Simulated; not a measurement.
Species: Ac I. Configuration: [Rn] 7s2 6f1 (not the ground configuration). Method: Dirac Kohn-Sham, PBEsol, spin-unpolarised, spherical densities, finite nucleus; open shells are shared between the two j in proportion to 2j + 1; Fermi nuclear charge, rms radius 5.6697 fm; computed with a radial shooting solver on a logarithmic mesh with Libxc functionals.

Radial electron density D(r) = 4 pi r^2 rho(r):

r (bohr)  D(r) (e/bohr)
0.001393          29.76
0.002013          46.71
0.002885          69.19
0.004168          96.45
0.005975          121.4
0.008564          135.1
0.01237           130.7
0.01774           119.8
0.02542           130.2
0.03673           163.5
0.05264           164.1
0.07546           137.4
0.109             159.4
0.1563            141.1
0.2258            98.99
0.3236            115.2
0.4638            63.05
0.6702            35.88
0.9606            22.74
1.377             10.42
1.989             5.242
2.851             1.773
4.087            0.7363
5.905            0.1692
8.464           0.03041
12.23           0.05835
17.53           0.07489
25.12           0.01844
36.3          0.0005147

D(r) has 5 maxima, at r = 0.00935, 0.0441, 0.123, 0.308, 16.2 bohr, and minima at 0.0189, 0.0779, 0.220, 8.60 bohr, inside which lie 2.05, 10.93, 30.19, 88.04 electrons.

Time and hardware: the calculation behind this took 0.23 s on one thread (processor not recorded).
